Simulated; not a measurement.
Values are calculated unless marked as measured or tabulated.
Orbital eigenvalues (eV) of the berkelium ion Bk2+, [Rn] 5f9, at several levels of relativity; Dirac values are averaged over j with weights 2j + 1. Spin-unpolarised spherical Kohn-Sham, LDA (Slater exchange, Perdew-Wang correlation), point nucleus unless stated (finite: rms radius 5.8153 fm), a radial shooting solver on a logarithmic mesh with Libxc functionals. A level marked "c x" has the speed of light scaled by that factor and shares open shells by 2j + 1; other Dirac levels either fill j = l - 1/2 first or share by 2j + 1.

shell,non-rel.,"Dirac, 2j+1 shares","Dirac, low j first","Dirac, c x 5","change of magnitude, last against first (%)"
4s,-1313.1,-1706.0,-1705.5,-1324.4,+0.86
4p,-1173.1,-1319.0,-1318.5,-1177.7,+0.39
4d,-910.74,-901.47,-900.93,-910.55,-0.02
4f,-544.76,-501.63,-501.09,-543.18,-0.29
5s,-293.93,-397.92,-397.44,-296.87,+1.00
5p,-237.78,-273.02,-272.58,-238.85,+0.45
5d,-138.56,-134.86,-134.47,-138.43,-0.09
6s,-50.044,-68.610,-68.434,-50.513,+0.94
6p,-34.799,-39.341,-39.226,-34.905,+0.30
5f,-24.005,-17.679,-17.441,-23.734,-1.13
6d (empty),-14.042,-13.390,-13.349,-14.002,-0.28
7s (empty),-12.505,-15.323,-15.294,-12.575,+0.56

Run times: 4 timed runs behind this needed 0.21 to 0.32 s of wall time each, on one thread (processor not recorded).
